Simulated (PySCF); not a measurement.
**Computed properties of C5H7F, SMILES CC1=C(F)CC1**

C₅H₇F, SMILES CC1=C(F)CC1. Geometry: PBE0-D3(BJ)/def2-SVP. The structure was generated by enumeration, and PubChem lists no compound with its InChIKey, so it may never have been made. One conformer was computed; it need not be the lowest. All values are computed for the isolated molecule unless a solvent is named; none is compared with measurement here.

**Structure.** The optimised structure has Cs symmetry. All 33 harmonic modes at PBE0-D3(BJ)/def2-SVP (PySCF) are real, so it is a minimum. With heavy atoms numbered as in [CH3:1][C:2]1=[C:3]([F:4])[CH2:5][CH2:6]1, the shortest bond between them is C3–F4 at 1.323 Å and the longest C5–C6 at 1.561 Å.

**Vibrations.** The strongest infrared lines (harmonic, unscaled, degenerate partners summed) lie at 1841 cm⁻¹ (86 km/mol, C 96 %), 1413 cm⁻¹ (78 km/mol, C 57 %, H 39 %), 1368 cm⁻¹ (74 km/mol, H 50 %, C 46 %). The softest mode is at 149 cm⁻¹ and the zero-point energy is 67.5 kcal/mol.

**Electronic structure.** ωB97X/def2-TZVP (PySCF) places the frontier levels at -8.96 and 3.18 eV, a gap of 12.14 eV, and gives a dipole moment of 1.50 D and a mean polarisability of 57.7 bohr³. PBE/def2-TZVP (PySCF) at the same geometry gives -5.50 and -0.09 eV, so its gap is 6.73 eV narrower. An orbital gap is neither the optical nor the fundamental gap.

**Excitations.** TDDFT-M06-2X/def2-SVPD (PySCF) has S1 at 6.34 eV (196 nm, f = 0.000, dark); the most intense of the 10 singlets computed lies at 7.29 eV (f = 0.33). T1 (TDA) is at 4.78 eV. TDDFT-PBE/def2-SVPD (PySCF) puts S1 at 5.63 eV. No vertical singlet excitation falls in the visible range (under 3.1 eV).

**NMR.** GIAO shifts at PBE0/pcSseg-1 (PySCF) (non-relativistic, atoms alike by connectivity averaged): ¹³C from 14.5 to 155.3 ppm against TMS; ¹H from 2.0 to 2.9 ppm against TMS; ¹⁹F at -99.5 ppm against CFCl3.

**Solvation.** SMD-B3LYP/6-31G* (PySCF) gives 1.4 kcal/mol in water, -3.8 kcal/mol in chloroform, -2.8 kcal/mol in ethanol (1 M in both phases, gas-phase geometry); of these solvents chloroform holds the molecule best.
